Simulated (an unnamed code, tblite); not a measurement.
Removing and adding an electron: Al(NCS)3 (AlC₃S₃N₃). Charge 0, multiplicity 1. Geometry: B3LYP-D4/def2-SVP. The unnamed code, gas phase; energy differences of separate SCF runs; the oxidised species was run as a doublet alone; the reduced species was run as a doublet alone.

```xyz
10

Al    0.005    0.001    0.004
N    -0.669   -1.578    0.404
C    -1.125   -2.659    0.669
S    -1.723   -4.074    1.018
N    -0.725    1.463    0.662
C    -1.234    2.453    1.118
S    -1.900    3.750    1.714
N     1.406    0.117   -1.059
C     2.358    0.206   -1.788
S     3.607    0.321   -2.742
```

The xTB rows come from tblite. HSE06 is defined as in plane-wave codes, on full-range PBE exchange. Correlated methods freeze 26 core orbitals. The rows differ in basis, and correlated rows in double-zeta sets carry the largest basis error. In CCSD on the charge 1 doublet the largest single amplitude is 0.25, so its Hartree–Fock determinant may place the open shell otherwise than the density functionals do.

Question: Estimate orbital energies and vertical ionisation energies and electron affinities at: GFN1-xTB; GFN2-xTB; HF/def2-SVP; PBE-D4/def2-TZVP; PBE-D4/def2-TZVPD; PBE0-D4/def2-TZVP; PBE0-D4/def2-TZVPD; HSE06-D4/def2-TZVP; HSE06-D4/def2-TZVPD; CCSD/def2-SVP; CCSD(T)/def2-SVP.

Answer: 
```
              level  −HOMO (eV)  vertical IE (eV)  −LUMO (eV)  vertical EA (eV)  HOMO–LUMO gap (eV)  IE − EA (eV)                                                                 remarks
           GFN1-xTB       11.34             13.67        8.04              5.44                3.30          8.24                                                                       –
           GFN2-xTB       11.23             13.18        8.04              5.86                3.19          7.33                                                                       –
        HF/def2-SVP           –              8.78           –                 –                   –             –                              spin-contaminated (⟨S²⟩ 0.93) (+1 doublet)
   PBE-D4/def2-TZVP        6.53              8.52        3.09                 –                3.44             –                                                                       –
  PBE-D4/def2-TZVPD        6.57                 –        3.13              1.36                3.44             –                                            HOMO above zero (-1 doublet)
  PBE0-D4/def2-TZVP        7.65              9.05        2.38                 –                5.27             –                                                                       –
 PBE0-D4/def2-TZVPD        7.68                 –        2.42              1.26                5.26             –                                                                       –
 HSE06-D4/def2-TZVP        7.27              8.97        2.74                 –                4.53             –                                                                       –
HSE06-D4/def2-TZVPD        7.29                 –        2.78              1.27                4.52             –                                            HOMO above zero (-1 doublet)
      CCSD/def2-SVP           –              9.34           –                 –                   –             –  large T1 (0.020) (singlet), spin-contaminated (⟨S²⟩ 0.93) (+1 doublet)
   CCSD(T)/def2-SVP           –              9.34           –                 –                   –             –  large T1 (0.020) (singlet), spin-contaminated (⟨S²⟩ 0.93) (+1 doublet)
```

Run but left out: MP2/def2-SVP (charge +1 doublet: ⟨S²⟩ 0.93, where a pure state has 0.75).   A HOMO above zero means that the electron is unbound at that level or that self-interaction error raises the level; the energy of removing that electron tells which. Raw xTB energy differences between charge states are shifted by several eV; the methods need an empirical correction for them.

Timing (inputs of 10 atoms), wall time on 2 threads of AMD EPYC 7R13, plus one NVIDIA H100 GPU: PBE-D4/def2-TZVP single point in the unnamed code (2 runs), 2.7 to 3.1 s each on one NVIDIA H100 GPU, with 2 threads; PBE-D4/def2-TZVPD single point in the unnamed code (2 runs), 2.3 to 5.5 s each on one NVIDIA H100 GPU, with 2 threads; PBE0-D4/def2-TZVP single point in the unnamed code (2 runs), 4.2 to 4.9 s each on one NVIDIA H100 GPU, with 2 threads; PBE0-D4/def2-TZVPD single point in the unnamed code (2 runs), 2.1 to 10 s each on one NVIDIA H100 GPU, with 2 threads; CCSD(T)/def2-SVP single point in the unnamed code (2 runs), 2.1 to 10 s each on one NVIDIA H100 GPU, with 2 threads. The times give a sense of scale, and aren't a controlled comparison. The hosts and some GPUs were shared, so the times are rough. The unnamed code was a development build.
